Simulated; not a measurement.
Au(CO)Cl (AuCClO). Total charge 0; singlet. Geometry PBE-D4/def2-TZVP, basis def2-TZVP.

Cartesian coordinates in Å:
```
Au -0.176 -0.009 -0.645
C 0.318 0.020 1.171
O 0.618 0.037 2.276
Cl -0.760 -0.048 -2.801
```

```csv
run,HOMO (eV),LUMO (eV)
A,-10.52,-0.31
B,-7.80,-2.84
C,-8.27,-2.43
D,-7.10,-3.31
E,-6.94,-3.19
F,-10.39,-0.41
```

In the def2 sets Au takes a core potential; there is no spin–orbit coupling.

Question: The runs used BLYP, PBE, PBE0, r2SCANh, ωB97M-V, ωB97X-V. Estimate which is which.

Answer: A ωB97X-V (range-separated); B r2SCANh (10 % exact exchange); C PBE0 (25 % exact exchange); D PBE (0 % exact exchange); E BLYP (0 % exact exchange); F ωB97M-V (range-separated). Exact exchange lowers occupied and raises empty levels; among semilocal functionals meta-GGAs tend to open the gap a little, and such runs are hard to tell apart. The gap grows from 3.74 eV (BLYP) to 10.21 eV (ωB97X-V).

Time and hardware: 6 timed runs behind this (inputs of 4 atoms) needed 0.65 to 2.4 s of wall time each (median 1.2 s), on 4 threads of Intel Xeon Platinum 8581C. The hosts were shared with other jobs. The program was a development build.
